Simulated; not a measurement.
Charge is removed step by step from the 6d level of Cm, starting from [Rn] 5f7 6d1 7s2. All-electron calculation, non-relativistic Kohn-Sham, LDA (Slater exchange, Perdew-Wang correlation), spin-unpolarised, spherical densities, point nucleus; relativity is left out, which matters for an element this heavy. Program: a radial shooting solver on a logarithmic mesh with Libxc functionals.

removed (e)  E - E(0) (eV)  eigenvalue (eV)  E minus straight line (eV)
0                    0.000           -3.830                       0.000
0.125                0.529           -4.645                      -0.384
0.25                 1.162           -5.486                      -0.664
0.375                1.902           -6.354                      -0.838
0.5                  2.752           -7.245                      -0.901
0.625                3.714           -8.159                      -0.852
0.75                 4.792           -9.095                      -0.687
0.875                5.989          -10.050                      -0.404
1                    7.306          -11.025                       0.000

Removing the whole electron costs 7.306 eV by Delta-SCF, against 3.830 eV from minus the eigenvalue at the starting occupation. Slater's transition state (half an electron removed) gives 7.245 eV. Integrating minus the eigenvalue over the occupation (Janak's theorem) gives 7.306 eV. The mean slope of the eigenvalue, de/dn, is 7.19 eV per electron. Ionisation energy of Cm in the NIST Atomic Spectra Database: 5.992 eV (measured).

Beside tabulated values, note that spin-unpolarised runs miss the spin-polarisation part of the exchange energy of open shells.

Timing: 9 timed runs behind this took 0.15 to 0.18 s of wall time each (median 0.17 s), on one thread (processor not recorded).
